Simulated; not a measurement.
Species: Fm. Configuration: [Rn] 5f12 7s2.

Calculated with a radial shooting solver on a logarithmic mesh with Libxc functionals: Dirac Kohn-Sham, relativistic LDA (MacDonald-Vosko exchange, VWN5 correlation), spin-unpolarised, spherical densities, finite nucleus; open shells fill j = l - 1/2 first; Fermi nuclear charge, rms radius 5.89 fm (estimated from 0.836 A^(1/3) + 0.57 fm).

Energy parts (Ry):
total: -69542.9602
kinetic: 89008.1776
electron-nucleus: -183325.6300
Hartree: 25674.5672
exchange-correlation: -900.0750

Orbitals (lengths in bohr, moments of r in powers of bohr; r(max) is where P^2 peaks; r(90%) holds 90 % of the orbital's charge):
orbital  occ.  eigenvalue (Ry)    r(max)  r(90%)      <r^2>   <1/r>
1s1/2       2        -10360.21  0.006971  0.0226  0.0002074   142.5
2s1/2       2        -2000.505   0.04278  0.0793   0.003008   36.78
2p1/2       2        -1937.936   0.02971  0.0681   0.002027   36.81
2p3/2       4        -1515.684   0.03970  0.0831   0.003180   25.03
3s1/2       2        -518.3853    0.1213   0.193    0.01951   13.25
3p1/2       2        -489.1282    0.1115   0.184    0.01733   13.18
3p3/2       4        -389.5757    0.1311   0.212    0.02333   10.04
3d3/2       4        -343.5585    0.1000   0.189    0.01729   9.956
3d5/2       6        -324.2847    0.1051   0.196    0.01886   9.379
4s1/2       2        -138.0802    0.2686   0.402    0.08888   5.694
4p1/2       2        -124.4053    0.2636   0.402    0.08753   5.591
4p3/2       4        -97.33836    0.3007   0.455     0.1132   4.511
4d3/2       4        -75.70711    0.2869   0.457     0.1100   4.344
4d5/2       6        -70.86871    0.2972   0.472     0.1178   4.140
4f5/2       6        -42.20701    0.2475   0.464     0.1063   3.906
4f7/2       8        -40.85674    0.2519   0.472     0.1099   3.829
5s1/2       2        -31.65880    0.5457   0.802     0.3622   2.593
5p1/2       2        -25.97888    0.5562   0.832     0.3853   2.483
5p3/2       4        -18.92000    0.6303   0.948     0.4998   2.065
5d3/2       4        -10.59407    0.6664    1.06     0.6035   1.848
5d5/2       6         -9.54422    0.6898    1.10     0.6510   1.764
5f5/2       6         -0.45641    0.8181    1.79      1.526   1.229
5f7/2       6         -0.31242    0.8360    1.89      1.699   1.183
6s1/2       2         -4.35042     1.146    1.80      1.779   1.071
6p1/2       2         -2.66686     1.241    2.04      2.238  0.9469
6p3/2       4         -1.60568     1.465    2.50      3.292  0.7589
7s1/2       2         -0.31144     3.179    5.68      16.62  0.3280

The highest occupied level is 7s1/2 at -4.237 eV. For comparison, the ionisation energy in NIST's Atomic Spectra Database is 6.5 eV (semi-empirical). In exact Kohn-Sham theory the highest level is minus the ionisation energy, but local and semilocal functionals leave it too shallow, through self-interaction and a potential that decays too fast; potentials with the right tail come closer. The density falls to 0.001 e/bohr^3 at r = 5.00 bohr.

Beside tabulated values, note that spin-unpolarised runs miss the spin-polarisation part of the exchange energy of open shells.

The run behind this took 2.8 s (wall time) on one thread (processor not recorded).
